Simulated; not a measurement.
`C[SiH](N)[GaH2]` + `C=C[Si](N)(O)Cl` → `C=C[Si](N)(Cl)OC` + `N[SiH2][GaH2]`  (substitution at a C–Si bond)

Computed with an electronic-structure code on PBE0-D4/def2-TZVP structures; ΔE is electronic, products minus reactants. CBS: MP2 limit from def2 TZ/QZ plus the TZ coupled-cluster correction, frozen cores. Functionals use def2-TZVPP. B3LYP here is the variant with VWN-RPA as its local correlation; programs differ in this. For Ga outer-core shells are correlated without core-valence functions, which leaves a few kJ/mol of doubt a bond. Scalar relativity is left out up to krypton. Each species was taken in one conformer, which may not be the lowest.

| level | ΔE (kcal/mol) | difference from CCSD(T)/CBS |
| --- | --- | --- |
| r2SCAN-D4 | 23.0 | -0.1 |
| PBE0-D4 | 22.7 | -0.4 |
| B3LYP-D4 | 21.1 | -2.0 |
| ωB97M-V | 22.4 | -0.7 |
| B2PLYP | 21.9 | -1.2 |
| r2SCAN | 23.1 | 0.0 |
| CCSD/def2-TZVPP | 22.1 | -1.0 |
| CCSD(T)/def2-TZVPP | 22.3 | -0.8 |
| MP2/def2-QZVPP | 24.3 | 1.2 |
| MP2/CBS(def2) | 24.7 | 1.6 |
| CCSD(T)/CBS | 23.1 | 0 |

Largest T1 diagnostic among the species: 0.012.

In def2-TZVPP, CCSD(T) changes the Hartree–Fock value by +3.0 kcal/mol (the triples alone add +0.2 kcal/mol) and MP2 changes it by +4.7 kcal/mol.

CCSD(T)/CBS has its own doubt, a few kJ/mol and more with outer-core shells, so smaller differences from it don't rank the levels.

Wall-clock times of runs on species here (9 to 15 atoms): PBE0-D4/def2-TZVPP single point (4 runs), 2.6 to 7 s each on 2 to 4 threads, plus one NVIDIA H100 GPU for 2 of the runs; PBE0-D4/def2-TZVP vibrational analysis (2 runs), 1.8 to 2.8 min each on 2 to 4 threads. They ran on various AMD EPYC and Arm Neoverse processors. The hosts and some GPUs were shared, and the program was a development build.
